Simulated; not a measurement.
Results of a calculation; reference values are marked as such.
All-electron atom: neutral copernicium in [Rn] 5f14 6d10 7s1.5 7d0.5 (fractional occupations, a model configuration).

Level of theory: non-relativistic Kohn-Sham, BP86, spin-polarised, spherical densities, point nucleus; open shells are filled with parallel spins first (spin-orbit coupling, left out, can overturn this in heavy ions); relativity is left out, which matters for an element this heavy (a radial shooting solver on a logarithmic mesh with Libxc functionals).

Energy parts (hartree):
part                       energy
total                 -40946.0421
kinetic                40939.1506
electron-nucleus      -97042.1096
Hartree                15760.5376
exchange-correlation    -603.6207

Orbitals (lengths in bohr, moments of r in powers of bohr; <r^-3> diverges for s and p1/2; r(90%) holds 90 % of the orbital's charge):
| orbital | occ. | eigenvalue (hartree) | <r^-3> | r(90%) |
|---|---|---|---|---|
| 1s up | 1 | -5554.707 | - | 0.0239 |
| 1s down | 1 | -5554.706 | - | 0.0239 |
| 2s up | 1 | -1002.887 | - | 0.0857 |
| 2s down | 1 | -1002.887 | - | 0.0857 |
| 2p up | 3 | -976.5809 | 51980 | 0.0759 |
| 2p down | 3 | -976.5809 | 51980 | 0.0759 |
| 3s up | 1 | -270.1870 | - | 0.200 |
| 3s down | 1 | -270.1869 | - | 0.200 |
| 3p up | 3 | -256.7391 | 12260 | 0.192 |
| 3p down | 3 | -256.7390 | 12260 | 0.192 |
| 3d up | 5 | -231.5740 | 2279 | 0.171 |
| 3d down | 5 | -231.5740 | 2279 | 0.171 |
| 4s up | 1 | -76.17587 | - | 0.402 |
| 4s down | 1 | -76.17577 | - | 0.402 |
| 4p up | 3 | -69.54072 | 3479 | 0.401 |
| 4p down | 3 | -69.54062 | 3479 | 0.401 |
| 4d up | 5 | -57.05581 | 608.9 | 0.397 |
| 4d down | 5 | -57.05572 | 608.9 | 0.397 |
| 4f up | 7 | -39.45728 | 173.0 | 0.378 |
| 4f down | 7 | -39.45720 | 173.0 | 0.378 |
| 5s up | 1 | -18.59632 | - | 0.776 |
| 5s down | 1 | -18.59615 | - | 0.776 |
| 5p up | 3 | -15.68856 | 980.1 | 0.800 |
| 5p down | 3 | -15.68837 | 980.1 | 0.800 |
| 5d up | 5 | -10.39802 | 153.8 | 0.858 |
| 5d down | 5 | -10.39781 | 153.8 | 0.858 |
| 5f up | 7 | -3.62377 | 33.11 | 1.02 |
| 5f down | 7 | -3.62349 | 33.12 | 1.02 |
| 6s up | 1 | -2.98985 | - | 1.64 |
| 6s down | 1 | -2.98952 | - | 1.64 |
| 6p up | 3 | -2.03152 | 188.4 | 1.80 |
| 6p down | 3 | -2.03094 | 188.5 | 1.80 |
| 6d up | 5 | -0.55203 | 18.29 | 2.50 |
| 6d down | 5 | -0.54879 | 18.42 | 2.48 |
| 7s up | 1 | -0.26487 | - | 4.72 |
| 7s down | 0.5 | -0.25128 | - | 4.75 |
| 7d up | 0.5 | -0.01934 | 0.03700 | 20.0 |

The highest occupied level is 7d up at -0.526 eV. Spin moment in Bohr magnetons: 1.

Empty levels of this run are not shown, since the potential may be unsettled where no density lies.

Run time: the calculation behind this took 0.58 s of wall time on one thread (processor not recorded).
